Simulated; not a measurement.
Exchange energies: the exact (Fock) value of the Kohn-Sham orbitals and density-functional approximations, as 100 (|E| - |E exact|)/|E exact|, negative where the magnitude is too small. Species: Rg [Rn] 5f14 6d10 7s1; Rb+ [Kr]. All-electron calculation, non-relativistic Kohn-Sham, PBE, spin-polarised, spherical densities, point nucleus. Program: a radial shooting solver on a logarithmic mesh with Libxc functionals. Every spin shell is full or empty, so the densities are truly spherical. Functionals are evaluated on that one density, not self-consistently.

exact (hartree): Rg -586.915; Rb+ -97.7161
LDA: Rg -3.29; Rb+ -5.48
PBE: Rg -0.35; Rb+ -0.43
PBEsol: Rg -1.60; Rb+ -2.51
revPBE: Rg -0.29; Rb+ -0.25
PW86: Rg -0.52; Rb+ 0.00
OPTX: Rg +2.24; Rb+ +0.90
B86b: Rg -0.05; Rb+ +0.05
EV93: Rg -0.61; Rb+ -0.06
TPSS: Rg -0.52; Rb+ -0.13
revTPSS: Rg -0.90; Rb+ -0.82
SCAN: Rg -0.06; Rb+ +0.25
r2SCAN: Rg -0.27; Rb+ -0.02
MS2: Rg -0.71; Rb+ -0.45
Tao-Mo: Rg -0.84; Rb+ -0.69
TASK: Rg -1.62; Rb+ -2.40

Cost: of two timed runs behind this, the shorter took 0.26 s of wall time and the longer 0.54 s, on one thread (processor not recorded).
